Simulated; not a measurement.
Input (wB97M-V/def2-TZVPD):

Input:
```yaml
crystal:
  periodic: [false, false, false]
  atoms:
    - {symbol: B, position_ang: [-0.00000000, -0.00000000, -0.19866434]}
    - {symbol: H, position_ang: [0.00000000, 0.00000000, 0.99332168]}
basis:
  gaussian:
    orbitals: def2-TZVPD
hamiltonian:
  xc: {name: wB97M-V}
total_charge: -1
magnetization: {spin_polarized: true, initial_magnetization: 1}
```

Output:

```
WARN dft: RAYON_NUM_THREADS=1 ignored (pool sized by the plan → 1); use --threads N
Functional definition: wB97M-V
integrals: 0.01 GiB planned
216 factors; their error is unknown
integrals: 0.04 GiB planned
97 factors; integrals over basis functions are off by at most 3.2e-5 eV
mean field: 0.13 GiB planned
mean field evaluation 1: about -684.7292 eV, gradient 1.1e1 eV
mean field evaluation 2: about -686.6941 eV, gradient 1.2e1 eV
mean field evaluation 4: about -687.7732 eV, gradient 1.1e0 eV
mean field evaluation 8: about -687.8128 eV, gradient 2.0e-2 eV
mean field evaluation 16: about -687.8095 eV, gradient 7.4e-5 eV
mean field evaluation 32: about -687.3252 eV, gradient 5.4e0 eV
mean field -687.80949873 eV, -25.2765328644 hartree, gradient 4.1e-5 eV, S^2 0.752423; 5 other end points of the search recorded, 0 dependent functions left out
reference -687.80954337 eV, -25.2765345048 hartree; 4, 3 occupied and 42, 43 virtual orbitals, 216 factors
Total energy: -687.80954337 eV, -25.2765345048 hartree
```
